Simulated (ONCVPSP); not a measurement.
Li ONCV: all-electron and pseudo phase curves

ONCVPSP 4.0.1 input, shortened (lines: element, Z, core and valence counts, functional; n l f; lmax; l rc ep ncon nbas qcut; lloc lpopt rc5 dvloc0; l nproj debl; icmod fcfact rcfact), PBE, scalar-relativistic:

```
  Li 3.00    1    1        4      upf
    1    0    2.00
    2    0    1.00
    2
    0    2.80    0.00    5    9    2.30
    1    2.55    0.40    3    6    3.40
    2    2.10    0.14    4    8    4.50
    4    2    2.00    2.00
    0    2    0.90
    1    2    0.50
    2    2    3.80
    0    0.00    0.00
```

In the p channel the program set the typed energies aside and used 0.050, 0.550 Ha.

The phase is arctan(r·R′/R) of the radial function R(r), unwrapped; energies in Ha, scanned from -2 to 5 Ha. A pole is an energy at which the radial function vanishes at the test radius. The pseudo phase is shifted by a multiple of π to meet the all-electron one at the reference energy, and phase errors are pseudo minus all-electron; the curves can meet again beyond the range given. Levels narrower than the energy grid can be missing from the lists of poles. Where the grid stepped over a known ghost or core level, its pole and its step of π were put in at the level’s energy.

```csv
channel,radius (bohr),reference energy (Ha),"poles, all-electron","poles, pseudo",unbroken range about the reference energy with phases within 0.05 rad,phase error 1 Ha above the reference energy (rad)
s,2.84,-0.11,"-1.91, 0.62, 3.28","0.62, 3.01",-1.9 to 1.5,-0.000
p,2.60,0.05,"0.69, 3.23","0.69, 3.44",below 1.5,+0.001
d,2.13,0.14,2.84,2.84,the whole range,+0.001
```

Phases in the d channel:

| E (Ha) | all-electron | pseudo |
| --- | --- | --- |
| -1.98 | 1.307 | 1.307 |
| -1.62 | 1.281 | 1.281 |
| -1.26 | 1.247 | 1.247 |
| -0.90 | 1.200 | 1.200 |
| -0.54 | 1.132 | 1.132 |
| -0.18 | 1.022 | 1.022 |
| 0.18 | 0.819 | 0.819 |
| 0.54 | 0.386 | 0.386 |
| 0.90 | -0.382 | -0.381 |
| 1.26 | -0.966 | -0.966 |
| 1.62 | -1.242 | -1.241 |
| 1.98 | -1.387 | -1.386 |
| 2.34 | -1.478 | -1.478 |
| 2.70 | -1.547 | -1.547 |
| 3.06 | -1.607 | -1.607 |
| 3.42 | -1.670 | -1.670 |
| 3.78 | -1.750 | -1.750 |
| 4.14 | -1.881 | -1.881 |
| 4.50 | -2.193 | -2.190 |
| 4.86 | -3.235 | -3.210 |

Run time: the ONCVPSP run behind this needed 2.6 s of wall time on one thread (processor not recorded).
